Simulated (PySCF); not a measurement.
Geometry:
| atom | x (Å) | y (Å) | z (Å) |
| --- | --- | --- | --- |
| C1 | 3.190 | 1.115 | -0.300 |
| N2 | 1.782 | 0.887 | -0.527 |
| Ge3 | 0.879 | -0.445 | 0.367 |
| C4 | -1.056 | -0.110 | 0.142 |
| C5 | -1.833 | -1.189 | 0.893 |
| C6 | -1.374 | 1.275 | 0.704 |
| C7 | -1.392 | -0.164 | -1.349 |
| H8 | 3.394 | 1.144 | 0.783 |
| H9 | 3.868 | 0.353 | -0.736 |
| H10 | 3.497 | 2.095 | -0.702 |
| H11 | 1.540 | 0.951 | -1.511 |
| H12 | 1.318 | -0.322 | 1.843 |
| H13 | 1.218 | -1.877 | -0.141 |
| H14 | -1.615 | -2.198 | 0.506 |
| H15 | -2.921 | -1.024 | 0.788 |
| H16 | -1.604 | -1.184 | 1.971 |
| H17 | -2.440 | 1.520 | 0.549 |
| H18 | -0.766 | 2.052 | 0.217 |
| H19 | -1.175 | 1.328 | 1.787 |
| H20 | -2.473 | 0.003 | -1.506 |
| H21 | -0.862 | 0.617 | -1.919 |
| H22 | -1.143 | -1.141 | -1.794 |

Geometry: PBE0-D3(BJ)/def2-SVP; GIAO shifts from PySCF 2.14.0 with density-fitted response routines, gas phase, non-relativistic, averaged over equivalent atoms.

At wB97X-D/pcSseg-1 (218 basis functions, 53 s wall time on 1 thread of an Arm Neoverse V1, shared host):
| atoms | δ (ppm) |
| --- | --- |
| C1 | 34.9 |
| C5/C6/C7 | 28.0 |
| C4 | 21.3 |
| N2 | 7.3 |
| Ge3 | -27.1 |
| H12/H13 | 4.39 |
| H8/H9/H10 | 2.64 |
| H14/H15/H16/H17/H18/H19/H20/H21/H22 | 1.03 |
| H11 | -0.95 |

δ = σ(ref) − σ, references computed at the same level: 13C (σref 184.54) and 1H (σref 31.38) against TMS; 15N (σref 263.98) vs NH3; 73Ge (σref 1329.87) against GeMe4.

**Question.** What do these become at PBE0/pcSseg-1?

**Answer.** 
```tsv
atoms	δ at PBE0/pcSseg-1	change
C1	35.2	+0.3
C5/C6/C7	28.0	+0.0
C4	22.7	+1.4
N2	12.1	+4.8
Ge3	-27.7	-0.6
H12/H13	4.46	+0.07
H8/H9/H10	2.69	+0.05
H14/H15/H16/H17/H18/H19/H20/H21/H22	1.04	+0.01
H11	-0.88	+0.07
```

Chemical shifts δ = σref − σ; 13C (184.41 ppm) and 1H (31.27 ppm) against TMS; 15N (265.67 ppm) vs NH3; 73Ge (1330.28 ppm) against GeMe4, all at this level.

The largest change is at N2 (nitrogen bonded to C, Ge, H). Cost: 218 basis functions, 54 s wall time on 1 thread of an Arm Neoverse V1, shared host. The order of the carbon signals is the same at both levels.

Relativistic effects, spin–orbit coupling among them, are left out; they matter for Ge and for the light atoms bonded to it. Experimental scales use liquid or dissolved standards, which lie at an offset from isolated NH3 (liquid NH3: subtract about 20 ppm).
